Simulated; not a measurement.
Correlation energies from several functionals, in hartree. Species: Cs [Xe] 6s1; Ra [Rn] 7s2; B4+ 1s1; Si12+ [He]; Au+ [Xe] 4f14 5d10. All-electron calculation, non-relativistic Kohn-Sham, exchange-only PBE, spin-polarised, spherical densities, point nucleus. Program: a radial shooting solver on a logarithmic mesh with Libxc functionals. Every spin shell is full or empty, so the densities are truly spherical. Functionals are evaluated on that one density, not self-consistently.

| functional | Cs | Ra | B4+ | Si12+ | Au+ |
|---|---|---|---|---|---|
| PW92 | -5.2557 | -9.1799 | -0.040544 | -0.22137 | -8.1706 |
| Chachiyo | -5.1884 | -9.0826 | -0.040119 | -0.21920 | -8.0807 |
| PBEsol | -3.3384 | -6.0684 | -0.0086847 | -0.062364 | -5.3839 |
| P86 | -3.3541 | -6.1059 | 0.0041629 | -0.10861 | -5.4013 |
| PW91 | -3.1886 | -5.8165 | -0.0083007 | -0.064429 | -5.1611 |
| TPSS | -2.9537 | -5.4225 | 0 | -0.048969 | -4.8098 |
| revTPSS | -2.9893 | -5.4706 | 0 | -0.050919 | -4.8496 |
| B95 | -3.6109 | -6.7552 | 0 | -0.081172 | -5.9627 |
| Tao-Mo | -2.8546 | -5.3051 | 0 | -0.033369 | -4.7046 |

Time and hardware: 5 timed runs behind this took 0.1 to 0.45 s of wall time each (median 0.37 s), on one thread (processor not recorded).
